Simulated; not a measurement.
Reactions of B2ClH3Se, SMILES `ClBB[SeH]`.

Gas-phase electronic energies from the program, PBE0-D4/def2-TZVP geometries. CCSD(T)/CBS adds triple-zeta CCSD(T) − MP2 to the extrapolated MP2 energy (def2 sets, frozen cores). This one scheme is used for every species. Functionals use def2-TZVPP. For Se outer-core shells are correlated without core-valence functions, which leaves a few kJ/mol of doubt a bond. Scalar relativity is left out up to krypton. One conformer a species, not always the lowest.

```json
{"reaction": "`ClBB[SeH]` + `C=CB(C)Cl` → `C=CB(C)BCl` + `ClB[SeH]`", "MP2/CBS(def2) (kJ/mol)": "28", "CCSD/CBS(def2) (kJ/mol)": "29", "PBE0-D4 (kJ/mol)": "29", "CCSD(T)/CBS(def2) (kJ/mol)": "29"}
{"reaction": "`ClBB[SeH]` + `[SiH3]S` → `S[SiH2]BCl` + `B[SeH]`", "MP2/CBS(def2) (kJ/mol)": "7", "CCSD/CBS(def2) (kJ/mol)": "8", "PBE0-D4 (kJ/mol)": "7", "CCSD(T)/CBS(def2) (kJ/mol)": "7"}
{"reaction": "`ClBB[SeH]` + `CCCS` → `CCB[SeH]` + `SCBCl`", "MP2/CBS(def2) (kJ/mol)": "-53", "CCSD/CBS(def2) (kJ/mol)": "-49", "PBE0-D4 (kJ/mol)": "-48", "CCSD(T)/CBS(def2) (kJ/mol)": "-48"}
{"reaction": "`ClBB[SeH]` + `[SiH3][SeH]` → `[SiH3][Se]BCl` + `B[SeH]`", "MP2/CBS(def2) (kJ/mol)": "-96", "CCSD/CBS(def2) (kJ/mol)": "-83", "PBE0-D4 (kJ/mol)": "-82", "CCSD(T)/CBS(def2) (kJ/mol)": "-86"}
{"reaction": "`ClBB[SeH]` + H₂ → `BBCl` + H₂Se", "MP2/CBS(def2) (kJ/mol)": "87", "CCSD/CBS(def2) (kJ/mol)": "71", "PBE0-D4 (kJ/mol)": "79", "CCSD(T)/CBS(def2) (kJ/mol)": "79"}
{"reaction": "`ClBB[SeH]` + BH₃ → `BBB[SeH]` + HCl", "MP2/CBS(def2) (kJ/mol)": "86", "CCSD/CBS(def2) (kJ/mol)": "77", "PBE0-D4 (kJ/mol)": "66", "CCSD(T)/CBS(def2) (kJ/mol)": "77"}
{"reaction": "`ClBB[SeH]` + `OC(F)(F)F` → `FC(F)(F)OBCl` + `B[SeH]`", "MP2/CBS(def2) (kJ/mol)": "-130", "CCSD/CBS(def2) (kJ/mol)": "-128", "PBE0-D4 (kJ/mol)": "-119", "CCSD(T)/CBS(def2) (kJ/mol)": "-127"}
{"reaction": "`ClBB[SeH]` + `[SiH3][SiH2]Cl` → `[SiH3][SiH2]BCl` + `ClB[SeH]`", "MP2/CBS(def2) (kJ/mol)": "13", "CCSD/CBS(def2) (kJ/mol)": "16", "PBE0-D4 (kJ/mol)": "8", "CCSD(T)/CBS(def2) (kJ/mol)": "12"}
{"reaction": "`ClBB[SeH]` + `O=COCO` → `OCOB[SeH]` + `O=CBCl`", "MP2/CBS(def2) (kJ/mol)": "-67", "CCSD/CBS(def2) (kJ/mol)": "-67", "PBE0-D4 (kJ/mol)": "-51", "CCSD(T)/CBS(def2) (kJ/mol)": "-65"}
{"reaction": "`ClBB[SeH]` + `C=N` → `C=NB[SeH]` + `BCl`", "MP2/CBS(def2) (kJ/mol)": "-97", "CCSD/CBS(def2) (kJ/mol)": "-88", "PBE0-D4 (kJ/mol)": "-95", "CCSD(T)/CBS(def2) (kJ/mol)": "-88"}
```

Largest T1 diagnostic: 0.016, for `O=CBCl`.

Wall-clock times of runs on species here (2 to 13 atoms): PBE0-D4/def2-TZVPP single point (28 runs), 0.05 to 6.5 s each on 2 to 4 threads; PBE0-D4/def2-TZVP relaxation (28 runs), 0.15 s to 2 min each on 2 to 4 threads, plus one NVIDIA H100 GPU for one of the runs; CCSD(T)/def2-TZVPP single point (28 runs), 0.1 s to 14 min each on 2 to 4 threads, plus one NVIDIA H100 GPU for one of the runs; PBE0-D4/def2-TZVP vibrational analysis (22 runs), 0.15 s to 4.2 min each on 2 to 4 threads. They ran on various AMD EPYC, Arm Neoverse and Intel Xeon processors (where recorded). Some hosts and some GPUs were shared, and the program was a development build.
